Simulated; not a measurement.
Program: an electronic-structure code. Geometries: PBE0-D4/def2-TZVP. ΔE: electronic, gas phase. CCSD(T)/CBS adds triple-zeta CCSD(T) − MP2 to the extrapolated MP2 energy (def2 sets, frozen cores). This one scheme is used for every species. Scalar relativity is left out up to krypton. One conformer a species, not always the lowest.

Consider the ligand exchange at a Zn–N bond: `C[N](C)[Zn][OH]` + CH₃SH → `C[S][Zn][OH]` + `CNC`.

```
         level  ΔE (kcal/mol)
 HF/def2-TZVPP          -22.7
MP2/def2-QZVPP          -18.3
```

Question: What does CCSD(T)/CBS give? (Estimate.)

Answer: Computed: -19.5 kcal/mol. The listed levels differ from it by -3.2, 1.2 kcal/mol.

Largest T1 diagnostic among the species: 0.016.

From PBE to PBE0 (25 % exact exchange), in def2-TZVPP and without D4, ΔE moves by −1.1 kcal/mol. In def2-TZVPP, CCSD(T) changes the Hartree–Fock value by +5.3 kcal/mol (the triples alone add +0.5 kcal/mol) and MP2 changes it by +5.7 kcal/mol.

CCSD(T)/CBS has its own doubt, a few kJ/mol, so smaller differences from it don't rank the levels.

Wall times of runs on species here (6 to 12 atoms): PBE0-D4/def2-TZVPP single point (4 runs), 0.35 to 4.4 s each; PBE0-D4/def2-TZVP vibrational analysis (3 runs), 7.5 s to 3.8 min each. They ran on 2 to 4 threads of various Arm Neoverse and Intel Xeon processors (where recorded). Some hosts were shared, and the program was a development build.
